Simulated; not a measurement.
Isolated molecules relaxed with PBE0-D4/def2-TZVP; ΔE leaves out vibrations. CBS: MP2 limit from def2 TZ/QZ plus the TZ coupled-cluster correction, frozen cores. Functionals use def2-TZVPP. B3LYP here is the variant with VWN-RPA as its local correlation; programs differ in this. Elements past krypton have def2 core potentials. For Sn outer-core shells are correlated without core-valence functions, which leaves a few kJ/mol of doubt a bond. One conformer a species, not always the lowest.

Consider the formal exchange of groups at a B–Sn bond: `[BH2][SnH]([OH])[F]` + `CCCF` → `BC(F)CC` + `[OH][SnH2][F]`.

`[BH2][SnH]([OH])[F]`:

Cartesian coordinates in Å:
```
B 0.440 1.672 0.170
Sn -0.489 -0.368 0.065
O 0.694 -1.466 -1.046
F -0.387 -1.213 1.799
H 0.604 2.193 1.228
H 0.759 2.227 -0.834
H -2.117 -0.641 -0.380
H 0.495 -2.404 -1.001
```

`CCCF`:

```xyz
11

C     0.030   -0.254   -1.262
C    -0.426   -0.417    0.177
C     0.302    0.490    1.136
F     0.056    1.819    0.824
H    -0.121    0.771   -1.604
H    -0.525   -0.917   -1.929
H     1.093   -0.488   -1.367
H    -1.500   -0.225    0.262
H    -0.266   -1.448    0.515
H     1.386    0.339    1.081
H    -0.027    0.330    2.167
```

`BC(F)CC`:

Z-matrix (Å, degrees):
```
C
F 1 1.398
C 1 1.528 2 108.2
B 1 1.554 2 112.4 3 -129.5
H 1 1.107 2 106.3 3 115.0
C 3 1.519 1 113.6 2 165.2
H 3 1.094 1 106.7 2 43.8
H 3 1.094 1 109.5 2 -70.9
H 4 1.193 1 121.0 2 -1.7
H 4 1.195 1 118.9 2 179.9
H 6 1.091 3 110.5 1 -176.7
H 6 1.093 3 111.2 1 -57.3
H 6 1.091 3 112.1 1 63.2
```

`[OH][SnH2][F]`:

```xyz
6

O    -0.016    1.140   -0.999
Sn   -0.160   -0.452    0.114
F     1.575   -0.672    0.911
H     0.201    1.939   -0.512
H    -1.201   -0.208    1.436
H    -0.399   -1.746   -0.949
```

| level | ΔE (kcal/mol) | difference from CCSD(T)/CBS |
| --- | --- | --- |
| PBE0-D4 | 0.5 | -1.0 |
| B3LYP-D4 | 0.5 | -1.0 |
| ωB97X-V | 0.2 | -1.3 |
| ωB97M-V | -0.4 | -1.9 |
| PBE | 0.6 | -0.9 |
| r2SCAN | 0.0 | -1.5 |
| PBE0 | 0.8 | -0.7 |
| B3LYP | 1.0 | -0.5 |
| HF/def2-TZVPP | 1.8 | 0.3 |
| CCSD/def2-TZVPP | 1.6 | 0.1 |
| CCSD(T)/CBS | 1.5 | 0 |

Largest T1 diagnostic among the species: 0.014.

CCSD(T)/CBS has its own doubt, a few kJ/mol and more with outer-core shells, so smaller differences from it don't rank the levels.

Wall-clock times of runs on species here (6 to 13 atoms): PBE0-D4/def2-TZVPP single point (4 runs), 1.6 to 3.6 s each on 2 to 4 threads; B3LYP-D4/def2-TZVPP single point (4 runs), 1.8 to 4.9 s each on 2 to 4 threads; wB97X-V/def2-TZVPP single point (4 runs), 3.8 to 9 s each on 2 to 4 threads; wB97M-V/def2-TZVPP single point (4 runs), 4.8 to 13 s each on 2 to 4 threads; PBE0-D4/def2-TZVP vibrational analysis (3 runs), 45 s to 1.9 min each on 2 to 4 threads; CCSD(T)/def2-TZVPP single point (4 runs), 4.6 s to 3.4 min each on 2 to 4 threads, plus one NVIDIA H100 GPU for one of the runs. They ran on various AMD EPYC, Arm Neoverse and Intel Xeon processors. The hosts and some GPUs were shared with other jobs. The program was a development build.
